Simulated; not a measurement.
U I, configuration [Rn] 5f3 6d1 7s2.

All-electron calculation, Dirac Kohn-Sham, relativistic LDA (MacDonald-Vosko exchange, VWN5 correlation), spin-unpolarised, spherical densities, finite nucleus; open shells fill j = l - 1/2 first; Fermi nuclear charge, rms radius 5.8571 fm. Program: a radial shooting solver on a logarithmic mesh with Libxc functionals.

Energy parts (eV):
| part | energy |
|---|---|
| total | -761469.77 |
| kinetic | 926578.70 |
| electron-nucleus | -1961784.06 |
| Hartree | 284513.00 |
| exchange-correlation | -10777.41 |

Orbitals (lengths in bohr, moments of r in powers of bohr; <r^-3> diverges for s and p1/2):
| orbital | occ. | eigenvalue (eV) | <r^2> | <r^-3> | <r^4> | <r> | small-component weight |
|---|---|---|---|---|---|---|---|
| 1s1/2 | 2 | -114739.3 | 0.0002648 | - | 2.001e-07 | 0.01373 | 1.26e-01 |
| 2s1/2 | 2 | -21451.25 | 0.003897 | - | 0.00002712 | 0.05683 | 2.98e-02 |
| 2p1/2 | 2 | -20715.50 | 0.002682 | - | 0.00001548 | 0.04600 | 2.99e-02 |
| 2p3/2 | 4 | -16949.06 | 0.003844 | 34950 | 0.00002904 | 0.05616 | 2.54e-02 |
| 3s1/2 | 2 | -5418.796 | 0.02517 | - | 0.0009620 | 0.1478 | 1.02e-02 |
| 3p1/2 | 2 | -5078.278 | 0.02258 | - | 0.0008136 | 0.1388 | 1.02e-02 |
| 3p3/2 | 4 | -4209.367 | 0.02868 | 8673 | 0.001287 | 0.1571 | 8.85e-03 |
| 3d3/2 | 4 | -3660.760 | 0.02149 | 1549 | 0.0008125 | 0.1353 | 8.75e-03 |
| 3d5/2 | 6 | -3483.197 | 0.02311 | 1193 | 0.0009271 | 0.1407 | 8.41e-03 |
| 4s1/2 | 2 | -1379.486 | 0.1167 | - | 0.01953 | 0.3213 | 3.72e-03 |
| 4p1/2 | 2 | -1224.843 | 0.1162 | - | 0.01983 | 0.3193 | 3.62e-03 |
| 4p3/2 | 4 | -997.8935 | 0.1438 | 2288 | 0.03017 | 0.3558 | 3.09e-03 |
| 4d3/2 | 4 | -748.6423 | 0.1430 | 383.3 | 0.03158 | 0.3522 | 2.89e-03 |
| 4d5/2 | 6 | -706.6255 | 0.1518 | 287.5 | 0.03548 | 0.3632 | 2.76e-03 |
| 4f5/2 | 6 | -377.4593 | 0.1454 | 71.08 | 0.03780 | 0.3522 | 2.43e-03 |
| 4f7/2 | 8 | -366.4633 | 0.1497 | 66.53 | 0.04001 | 0.3576 | 2.37e-03 |
| 5s1/2 | 2 | -306.3395 | 0.5014 | - | 0.3529 | 0.6696 | 1.20e-03 |
| 5p1/2 | 2 | -245.9394 | 0.5445 | - | 0.4237 | 0.6962 | 1.11e-03 |
| 5p3/2 | 4 | -191.8994 | 0.6751 | 542.6 | 0.6523 | 0.7754 | 9.24e-04 |
| 5d3/2 | 4 | -102.8869 | 0.8581 | 74.82 | 1.115 | 0.8690 | 7.33e-04 |
| 5d5/2 | 6 | -94.8336 | 0.9150 | 55.28 | 1.270 | 0.8973 | 6.93e-04 |
| 6s1/2 | 2 | -47.1661 | 2.445 | - | 8.604 | 1.479 | 2.91e-04 |
| 6p1/2 | 2 | -29.6952 | 3.086 | - | 14.23 | 1.656 | 2.31e-04 |
| 6p3/2 | 4 | -20.8928 | 4.076 | 84.34 | 25.22 | 1.901 | 1.76e-04 |
| 7s1/2 | 2 | -4.3058 | 18.71 | - | 541.9 | 4.068 | 3.62e-05 |
| 5f5/2 | 3 | -3.6788 | 2.791 | 5.701 | 20.29 | 1.483 | 2.94e-04 |
| 5f7/2 | 0 | -2.8516 | 3.052 | 5.136 | 25.76 | 1.541 | 2.78e-04 |
| 6d3/2 | 1 | -2.6951 | 12.05 | 4.750 | 285.6 | 3.171 | 6.28e-05 |
| 6d5/2 | 0 | -2.2100 | 13.87 | 3.204 | 383.9 | 3.395 | 5.46e-05 |

The highest occupied level is 6d3/2 at -2.695 eV. The configuration is held as typed, so some empty levels lie below it. The density falls to 0.001 e/bohr^3 at r = 5.36 bohr. Summed over all electrons, <r^2> = 104.0 bohr^2, which gives a Langevin (diamagnetic) susceptibility term of -82.4 x 10^-6 cm^3/mol. The electron density at the nucleus is 6.026e+06 e/bohr^3. For comparison, the ionisation energy in NIST's Atomic Spectra Database is 6.194 eV (measured). In exact Kohn-Sham theory the highest level is minus the ionisation energy, but local and semilocal functionals leave it too shallow, through self-interaction and a potential that decays too fast; potentials with the right tail come closer.

Beside tabulated values, note that spin-unpolarised runs miss the spin-polarisation part of the exchange energy of open shells.

The run behind this needed 0.22 s on one thread (processor not recorded).
